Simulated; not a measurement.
A rate constant, worked out

An elementary step of CH₆GaNO, singlet (CH₆GaNO ([CH3][NH][GaH][OH]) → CH₅N ([CH3][NH2]) + GaHO ([O][GaH]) (still joined by a long Ga–N bond); Ga–N, O–H broken or loosened, N–H formed or tightened). The start structure is the reactant molecule, and the electronic barrier above it is 1.955 eV by CCSD(T) at an estimated basis limit (MP2 extrapolated from triple and quadruple zeta, plus CCSD(T) − MP2 in triple zeta). Program: an electronic-structure code. Basis: def2-TZVPP and def2-QZVPP. Cores are frozen in the correlated methods. Filled d shells of the heavier atoms are correlated. The def2 sets are not built for correlating such inner shells, so the correlated values are less sure here. Extrapolation: Hartree–Fock as exp(−7.88 √X), correlation as X^−2.97. Harmonic wavenumbers at PBE0-D4/def2-TZVP, in cm⁻¹:

Start: 99, 134, 140, 303, 306, 449, 501, 586, 635, 693, 826, 1091, 1137, 1156, 1403, 1458, 1479, 1513, 2055, 3003, 3047, 3098, 3628, 3909.

Saddle: 1320i, 143, 182, 191, 403, 479, 573, 594, 743, 842, 1037, 1104, 1150, 1347, 1454, 1490, 1508, 1534, 1892, 2070, 3032, 3095, 3115, 3547.

(1) Work out the transition-state-theory rate constant at 600 K from these numbers alone (harmonic vibrations; rotation, path degeneracy and anharmonicity left out), and the Wigner tunnelling factor. Use 1 cm⁻¹ = 1.2398 × 10⁻⁴ eV and k_B = 8.617 × 10⁻⁵ eV/K.

T1 diagnostic: at most 0.023.

## Answers

(1) Zero-point energies, half the sums: start 32649/2 cm⁻¹ = 2.0240 eV; saddle, real modes only, 31525/2 cm⁻¹ = 1.9543 eV.
Barrier with zero-point energy: 1.955 + 1.9543 − 2.0240 = 1.8853 eV.
k_BT = 0.05170 eV, so the barrier is 36.46 k_BT.
Vibrational partition functions from the zero-point level, ln q = −Σ ln(1 − exp(−hν/k_BT)): start 7.416, saddle 5.430.
k = (k_BT/h) exp(ln q‡ − ln q) exp(−E0/k_BT), with log₁₀(k_BT/h in s⁻¹) = 13.10: log₁₀ k = 13.10 + (-1.986 − 36.46)/2.3026 = -3.60, so k ≈ 3 × 10^(-4) s⁻¹.
Wigner factor: 1 + (hν‡/k_BT)²/24 = 1 + (3.17)²/24 = 1.42. A change of 1 kcal/mol (0.043 eV) in the barrier would change k by a factor of 2.3 at this temperature.

Labels in which every atom is bracketed show which atoms are joined, not bond orders.

For scale, one of the runs: CCSD(T)/def2-TZVPP, 225 basis functions, launched by `dft run in.yaml --threads 4 --pin off --events-out ev --progress --plain --max-ram 9574MiB`. Time: 3.9 min of wall clock on 4 CPU threads of an Intel Xeon; the host was shared. Peak host memory: 3.8 GiB.
